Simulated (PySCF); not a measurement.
The 6-electron isoelectronic series, non-relativistic

Calculated with PySCF 2.14 from differences of total energies of unrestricted determinants, without spin-orbit coupling. Each ion has its own even-tempered basis scaled to its charge (17s10p5d5f4g for the first); frozen: nothing. Ionisation energies in eV, correlation energies of the ion in mhartree.

```json
{"ion": "Hf⁶⁶⁺", "configuration": "[He] 2s2 2p2 (3P)", "UHF": "15852.8", "LDA": "15844.9", "PBE": "15850.0", "PBE0": "15851.0", "r2SCAN": "15855.6", "MP2 (all electrons)": "15850.2", "E_corr MP2": "-283.9", "NIST (with spin-orbit, Breit and QED)": "17280 ± 40 (t)"}
{"ion": "W⁶⁸⁺", "configuration": "[He] 2s2 2p2 (3P)", "UHF": "16795.6", "LDA": "16787.3", "PBE": "16792.6", "PBE0": "16793.6", "r2SCAN": "16798.4", "MP2 (all electrons)": "16792.9", "E_corr MP2": "-286.9", "NIST (with spin-orbit, Breit and QED)": "18476 ± 4 (s)"}
{"ion": "Os⁷⁰⁺", "configuration": "[He] 2s2 2p2 (3P)", "UHF": "17765.5", "LDA": "17757.0", "PBE": "17762.4", "PBE0": "17763.5", "r2SCAN": "17768.4", "MP2 (all electrons)": "17762.7", "E_corr MP2": "-290.5", "NIST (with spin-orbit, Breit and QED)": "19600 ± 60 (t)"}
{"ion": "Ir⁷¹⁺", "configuration": "[He] 2s2 2p2 (3P)", "UHF": "18260.7", "LDA": "18252.0", "PBE": "18257.5", "PBE0": "18258.6", "r2SCAN": "18263.6", "MP2 (all electrons)": "18257.8", "E_corr MP2": "-292.1", "NIST (with spin-orbit, Breit and QED)": "20210 ± 60 (t)"}
{"ion": "Hg⁷⁴⁺", "configuration": "[He] 2s2 2p2 (3P)", "UHF": "19787.0", "LDA": "19777.9", "PBE": "19783.7", "PBE0": "19784.8", "r2SCAN": "19790.0", "MP2 (all electrons)": "19784.0", "E_corr MP2": "-297.2", "NIST (with spin-orbit, Breit and QED)": "22120 ± 90 (t)"}
{"ion": "Pb⁷⁶⁺", "configuration": "[He] 2s2 2p2 (3P)", "UHF": "20838.6", "LDA": "20829.2", "PBE": "20835.2", "PBE0": "20836.3", "r2SCAN": "20841.6", "MP2 (all electrons)": "20835.5", "E_corr MP2": "-300.8", "NIST (with spin-orbit, Breit and QED)": "23460 ± 110 (t)"}
{"ion": "Po⁷⁸⁺", "configuration": "[He] 2s2 2p2 (3P)", "UHF": "21917.4", "LDA": "21907.6", "PBE": "21913.9", "PBE0": "21915.0", "r2SCAN": "21920.5", "MP2 (all electrons)": "21914.2", "E_corr MP2": "-304.4", "NIST (with spin-orbit, Breit and QED)": "24860 ± 120 (t)"}
{"ion": "Rn⁸⁰⁺", "configuration": "[He] 2s2 2p2 (3P)", "UHF": "23023.4", "LDA": "23013.3", "PBE": "23019.7", "PBE0": "23020.9", "r2SCAN": "23026.5", "MP2 (all electrons)": "23020.1", "E_corr MP2": "-307.6", "NIST (with spin-orbit, Breit and QED)": "26310 ± 150 (t)"}
{"ion": "Ra⁸²⁺", "configuration": "[He] 2s2 2p2 (3P)", "UHF": "24156.6", "LDA": "24146.2", "PBE": "24152.8", "PBE0": "24154.0", "r2SCAN": "24159.8", "MP2 (all electrons)": "24153.2", "E_corr MP2": "-311.2", "NIST (with spin-orbit, Breit and QED)": "27830 ± 170 (t)"}
```

Task: Interpolate the row of Pt⁷²⁺.

Result: configuration [He] 2s2 2p2 (3P); UHF 18762.7; LDA 18753.8; PBE 18759.5; PBE0 18760.5; r2SCAN 18765.6; MP2 (all electrons) 18759.7; E_corr MP2 -294.1; NIST (with spin-orbit, Breit and QED) 20840 ± 70 (t).

Each ion has its own basis, so a series isn't perfectly smooth.

NIST values marked (s) are semi-empirical, (t) theoretical. Open shells are high-spin determinants of the terms that Hund's rules give.

All relativistic terms are absent from the calculated values; where these lie close to NIST, scalar and spin-orbit shifts of opposite sign can cancel.
